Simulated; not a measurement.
The nuclear charge of the hassium ion Hs+ is varied continuously with 107 electrons held in [Rn] 5f14 6d5 7s2. Calculated with a radial shooting solver on a logarithmic mesh with Libxc functionals: Dirac Kohn-Sham, PBEsol, spin-unpolarised, spherical densities, finite nucleus; open shells fill j = l - 1/2 first; Fermi nuclear charge, rms radius 5.97 fm (estimated from 0.836 A^(1/3) + 0.57 fm). By the Hellmann-Feynman theorem dE/dZ = E(electron-nucleus)/Z, the electronic potential at the nucleus (averaged over a nucleus of fixed radius).

| Z | E (hartree) | E(electron-nucleus)/Z (hartree) | HOMO | e(HOMO) (eV) | <r> HOMO (bohr) |
|---|---|---|---|---|---|
| 107.5 | -42314.7109 | -1067.89 | 6d5/2 | -7.924 | 2.168 |
| 108 | -42851.3069 | -1078.51 | 6d5/2 | -12.940 | 2.038 |
| 108.5 | -43393.2440 | -1089.26 | 6d5/2 | -18.432 | 1.935 |
| 109 | -43940.5859 | -1100.13 | 6d5/2 | -24.348 | 1.851 |

The central difference of E at Z = 108 is -1078.533 hartree, to compare with the third column; the second derivative is -21.4 hartree.

Time and hardware: 4 timed runs behind this took 0.26 to 0.28 s of wall time each, on one thread (processor not recorded).
